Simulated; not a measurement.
The numbers below are computed, except where a source is named.
Task: Mean orbital radii <r> (bohr) of neutral actinium, [Rn] 6d1 7s2, of relativity; Dirac values are averaged over j with weights 2j + 1. Spin-unpolarised spherical Kohn-Sham, PBEsol, point nucleus unless stated (finite: rms radius 5.6697 fm), a radial shooting solver on a logarithmic mesh with Libxc functionals. A level marked "c x" has the speed of light scaled by that factor and shares open shells by 2j + 1; other Dirac levels either fill j = l - 1/2 first or share by 2j + 1.

| shell | non-rel. |
|---|---|
| 3d | 0.1465 |
| 4s | 0.3824 |
| 4p | 0.3826 |
| 4d | 0.3806 |
| 4f | 0.3720 |
| 5s | 0.8025 |
| 5p | 0.8412 |
| 5d | 0.9514 |
| 6s | 1.798 |
| 6p | 2.030 |
| 6d | 3.157 |
| 7s | 4.844 |

Give the values at the level "Dirac, c x 3".

Result: 
shell  Dirac, c x 3  change of magnitude (%)
3d           0.1463                    -0.19
4s           0.3779                    -1.18
4p           0.3803                    -0.61
4d           0.3802                    -0.11
4f           0.3727                    +0.18
5s           0.7937                    -1.09
5p           0.8371                    -0.50
5d           0.9523                    +0.09
6s            1.779                    -1.07
6p            2.024                    -0.33
6d            3.191                    +1.09
7s            4.795                    -1.02

Timing: of two timed runs behind this, the shorter took 0.14 s of wall time and the longer 0.22 s, on one thread (processor not recorded).
